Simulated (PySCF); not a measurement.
Identify the unknown among the candidates.

All candidates are C6H13NSi2.

| technique | computed result |
| --- | --- |
| NMR, other nuclei | isotropic shieldings of nuclei other than C and H, by class: 240 (1 N), 388 (1 Si), 435 (1 Si) ppm [GIAO PBE0/pcSseg-1] |
| 13C NMR | chemical shifts (computed TMS as zero) by class: 160.1 (1 C), 151.8 (1 C), 86.2 (1 C), 78.6 (1 C), 45.4 (1 C), 36.8 (1 C) ppm [GIAO PBE0/pcSseg-1] |
| Rotational structure | rotational constants A, B, C: 2.572, 0.475, 0.433 GHz [GFN2-xTB] |
| 1H NMR | chemical shifts (computed TMS as zero) by class: 7.39 (1 H), 7.28 (1 H), 5.09 (2 H), 4.13 (3 H), 3.77 (2 H), 2.73 (3 H), 1.71 (1 H) ppm [GIAO PBE0/pcSseg-1] |
| Dipole | 1.06 D [PBE0/pcSseg-1] |

Gas-phase values; electronic properties from PySCF, density fitting. Levels stand in brackets. One conformer (not necessarily the lowest) at the GFN2-xTB geometry, without solvent, vibrations or thermal averaging. Each NMR value is the plain mean over a class of atoms that symmetry, rotation or inversion makes alike.

Question: Which candidate is it?
A. `CC[Si@@H]1C[SiH2][C@H]1CC#N`
B. `C[SiH2]C[SiH2]/C=C\CC#N`
C. `C#CCN(C)[SiH2]/C=C\[SiH3]`

Answer: C. It is `C#CCN(C)[SiH2]/C=C\[SiH3]`. Numbering: `[CH:1]#[C:2][CH2:3][N:4]([CH3:5])[SiH2:6]/[CH:7]=[CH:8]\[SiH3:9]`. Its formula, C6H13NSi2, gives 3 degrees of unsaturation: 0 rings and 3 π bonds in the structure found. 6 carbons fall into 6 classes; from least to most shielded: alkene CH carbon [C7] (160.1 ppm), alkene CH carbon [C8] (151.8 ppm), alkyne carbon [C2] (86.2 ppm), terminal alkyne carbon [C1] (78.6 ppm), sp3 carbon bound to nitrogen [C3] (45.4 ppm), N-methyl carbon [C5] (36.8 ppm). Hydrogen classes from least to most shielded: 1 H on an alkene CH carbon, C7 (7.39 ppm), 1 H on an alkene CH carbon, C8 (7.28 ppm), 2 H on an SiH2 silicon, Si6 (5.09 ppm), 3 H on an SiH3 silicon, Si9 (4.13 ppm), 2 H on an sp3 carbon bound to nitrogen, C3 (3.77 ppm), 3 H on an N-methyl carbon, C5 (2.73 ppm, a mean of values up to 0.8 ppm apart in this geometry), 1 H on a terminal alkyne carbon, C1 (1.71 ppm). The other shieldings belong to: 240 ppm, silicon-bound nitrogen [N4]; 388 ppm, SiH2 silicon [Si6]; 435 ppm, SiH3 silicon [Si9]. The optimised geometry has point group C1 and is an asymmetric top.

The others, at the same levels:
- `C[SiH2]C[SiH2]/C=C\CC#N` fails: its computed 13C shifts are 146.6 (1 C), 140.5 (1 C), 122.5 (1 C), 21.3 (1 C), -4.1 (1 C), -5.0 (1 C) ppm, 1H shifts are 6.77 (1 H), 6.56 (1 H), 4.41 (2 H), 4.22 (2 H), 3.09 (2 H), 0.31 (2 H), 0.26 (3 H) ppm and rotational constant A is 1.546 GHz (against 2.572 GHz).
- `CC[Si@@H]1C[SiH2][C@H]1CC#N` fails: its computed 13C shifts are 126.5 (1 C), 17.9 (1 C), 17.4 (1 C), 12.3 (1 C), 9.4 (1 C), -7.3 (1 C) ppm, 1H shifts are 4.86 (1 H), 4.85 (1 H), 4.52 (1 H), 2.44 (1 H), 2.31 (1 H), 1.34 (1 H), 1.33 (1 H), 1.16 (3 H), 0.92 (1 H), 0.55 (1 H), 0.34 (1 H) ppm and rotational constant A is 1.170 GHz (against 2.572 GHz).

Each candidate is one conformer, not necessarily the lowest. Dipoles, sizes and rotational constants follow the conformer. The torsions of the flexible species, by atom-mapped SMILES:
- `[CH:1]#[C:2][CH2:3][N:4]([CH3:5])[SiH2:6]/[CH:7]=[CH:8]\[SiH3:9]`: C2–C3–N4–C5 69°, C3–N4–Si6–C7 -158°, N4–Si6–C7–C8 -172°
- `[CH3:1][SiH2:2][CH2:3][SiH2:4]/[CH:5]=[CH:6]\[CH2:7][C:8]#[N:9]`: C1–Si2–C3–Si4 174°, Si2–C3–Si4–C5 180°, C3–Si4–C5–C6 -72°, C5–C6–C7–C8 95°
- `[CH3:1][CH2:2][Si@@H:3]1[CH2:4][SiH2:5][C@H:6]1[CH2:7][C:8]#[N:9]`: C1–C2–Si3–C4 -73°, Si5–C6–C7–C8 173°

Run times: 3 timed runs behind this (PBE0/pcSseg-1 NMR shielding; inputs of 22 atoms) took 39 s to 1.7 min of wall time each, on one thread of AMD EPYC 9B45 or Arm Neoverse V1 (where recorded). Some hosts were shared, so the times are rough.
